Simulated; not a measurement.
Values are calculated unless marked as measured or tabulated.
All-electron atom: neutral darmstadtium in [Hg] 5f14 6p5.5 6d9 7s1.5 (fractional occupations, a model configuration). Code: a radial shooting solver on a logarithmic mesh with Libxc functionals. Model: scalar-relativistic Kohn-Sham, TASK exchange with Perdew-Wang LDA correlation, spin-polarised, spherical densities, finite nucleus; open shells are filled with parallel spins first (spin-orbit coupling, left out, can overturn this in heavy ions); meta-GGA in the generalised Kohn-Sham scheme; Fermi nuclear charge, rms radius 6.05 fm (estimated from 0.836 A^(1/3) + 0.57 fm).

Radial electron density D(r) = 4 pi r^2 rho(r):

r (bohr),D(r) (e/bohr),spin D(r)
0.002163,118.9,0.00219
0.002955,144.4,0.00259
0.004037,164.3,0.00300
0.005515,172.1,0.00367
0.007535,164.9,0.00539
0.01029,149.5,0.00974
0.01395,146.0,0.0178
0.01906,172.9,0.0283
0.02604,216.7,0.0327
0.03557,225.8,0.0256
0.0486,190.3,0.0300
0.06639,190.7,0.0724
0.0907,227.6,0.0693
0.1229,188.5,-0.00965
0.1679,155.2,0.0870
0.2294,175.2,0.128
0.3134,106.9,0.0193
0.4282,69.57,0.299
0.585,67.66,0.0862
0.7991,39.74,0.274
1.083,22.11,1.04
1.48,12.29,1.18
2.021,5.957,0.835
2.762,2.297,0.379
3.773,0.5436,0.0855
5.154,0.06437,0.00592
7.041,0.003606,-0.000109

D(r) has 5 maxima, at r = 0.00556, 0.0321, 0.0929, 0.219, 0.507 bohr, and minima at 0.0127, 0.0570, 0.159, 0.421 bohr, inside which lie 1.78, 10.56, 30.27, 62.90 electrons.

The run behind this took 0.36 s of wall time on one thread (processor not recorded).
